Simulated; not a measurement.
Results of a calculation; reference values are marked as such.
Ho V, 63 electrons, occupied as [Kr] 4d10 4f9 5p6 5d2 (not the ground configuration).

Code: a radial shooting solver on a logarithmic mesh with Libxc functionals. Model: Dirac Kohn-Sham, PBEsol, spin-unpolarised, spherical densities, finite nucleus; open shells fill j = l - 1/2 first; Fermi nuclear charge, rms radius 5.2022 fm.

Energy parts (eV):
total: -343286.98
kinetic: 377609.20
electron-nucleus: -844177.48
Hartree: 130499.91
exchange-correlation: -7218.62

Orbitals (lengths in bohr, moments of r in powers of bohr; <r^-3> diverges for s and p1/2; r(max) is where P^2 peaks):
orbital,occ.,eigenvalue (eV),r(max),<r>,<r^-3>,small-component weight
1s1/2,2,-55464.22,0.01312,0.02075,-,6.27e-02
2s1/2,2,-9325.121,0.07482,0.08756,-,1.40e-02
2p1/2,2,-8880.287,0.05625,0.07292,-,1.40e-02
2p3/2,4,-8023.941,0.06238,0.08008,11580,1.29e-02
3s1/2,2,-2132.328,0.2116,0.2295,-,4.48e-03
3p1/2,2,-1937.355,0.1990,0.2192,-,4.42e-03
3p3/2,4,-1758.563,0.2119,0.2327,2507,4.11e-03
3d3/2,4,-1423.509,0.1675,0.2054,425.4,3.99e-03
3d5/2,6,-1384.442,0.1711,0.2096,373.5,3.90e-03
4s1/2,2,-471.5230,0.4840,0.5178,-,1.44e-03
4p1/2,2,-393.9914,0.4865,0.5271,-,1.36e-03
4p3/2,4,-353.5376,0.5137,0.5576,568.1,1.25e-03
4d3/2,4,-225.5556,0.5169,0.5853,82.89,1.08e-03
4d5/2,6,-218.1510,0.5257,0.5959,71.63,1.05e-03
5p1/2,2,-79.8104,1.185,1.320,-,2.81e-04
5p3/2,4,-73.3887,1.256,1.399,89.86,2.54e-04
4f5/2,6,-63.6011,0.5111,0.7256,11.55,6.86e-04
4f7/2,3,-62.4597,0.5158,0.7340,11.13,6.74e-04
5d3/2,2,-41.7086,1.545,1.791,8.645,1.55e-04
5d5/2,0,-40.9460,1.573,1.821,7.471,1.50e-04

The highest occupied level is 5d3/2 at -41.709 eV. Summed over all electrons, <r^2> = 33.77 bohr^2, which gives a Langevin (diamagnetic) susceptibility term of -26.7 x 10^-6 cm^3/mol.

The calculation behind this took 0.14 s (wall time) on one thread (processor not recorded).
